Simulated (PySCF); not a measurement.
# Core-level binding energies of AlMe2(sacsac)

Compound: AlMe2(sacsac), C7H13AlS2.
Cartesian coordinates in Å at the PBE0-D3(BJ)/def2-SVP level; atoms count from 1:
```xyz
23
C7H13AlS2 angstrom
Al     1.784   -0.042    0.280
C      1.395   -0.642    2.108
H      0.312   -0.687    2.312
H      1.843    0.035    2.856
H      1.807   -1.648    2.296
C      3.607    0.207   -0.398
H      3.633    0.538   -1.449
H      4.187   -0.729   -0.330
H      4.152    0.958    0.199
S      0.535    1.873   -0.169
C     -1.082    1.347   -0.121
C     -2.068    2.440    0.178
C     -1.599    0.072   -0.371
C     -1.020   -1.078   -0.928
C     -1.973   -2.148   -1.382
S      0.613   -1.421   -1.207
H     -3.097    2.155   -0.081
H     -2.030    2.679    1.253
H     -1.794    3.360   -0.358
H     -2.688    0.013   -0.277
H     -2.865   -1.720   -1.863
H     -2.311   -2.719   -0.500
H     -1.483   -2.853   -2.066
```

Method used: delta-SCF UKS SCAN, pcX-2 on the ionised atom, pcseg-1 elsewhere, spin-free X2C in PySCF. Each binding energy is the total energy of the core-ionised species, with the hole localised on one atom, minus that of the ground state; both are solved self-consistently, so orbital relaxation is included.

Question: Give the core binding energies atom by atom.

Answer: 
```
atom(s)                      environment  level  binding energy (eV)  above the level's lowest (eV)  count
S10/S16        sulfur bonded to Al and C   S 1s              2476.18                           0.00      2
    Al1  aluminium bonded to 2 C and 2 S  Al 1s              1565.24                           0.00      1
C12/C15       carbon bonded to C and 3 H   C 1s               291.08                          +2.18      2
    C13       carbon bonded to 2 C and H   C 1s               290.41                          +1.51      1
  C2/C6      carbon bonded to Al and 3 H   C 1s               288.90                           0.00      2
```

Lowest listed C 1s: C2/C6, bonded to 3 H and Al. Highest, 2.18 eV above it: C12/C15, bonded to C and 3 H.

Question: Which photon energy gives electrons from S 1s of S10/S16 a kinetic energy of 100 eV, and what is their de Broglie wavelength?

Answer: hν = 2476.18 + 100 = 2576.18 eV, recoil neglected; λ = 12.264 Å/√(E/eV) = 1.23 Å.

Topologically equivalent atoms share the value of their first member; where this conformer doesn't relate them by symmetry, their own values could differ. The list is incomplete; no value stands for C 1s of C11, C14 (hole states with ⟨S²⟩ of 1 or more are left out). Isolated species at its PBE0-D3(BJ)/def2-SVP geometry (one conformer only).

Time and hardware: the PySCF run behind this (23 atoms in its input) took 59 s of wall time on 2 threads of AMD EPYC 9R45, with a peak memory of 1.4 GiB. The host was shared with other jobs.
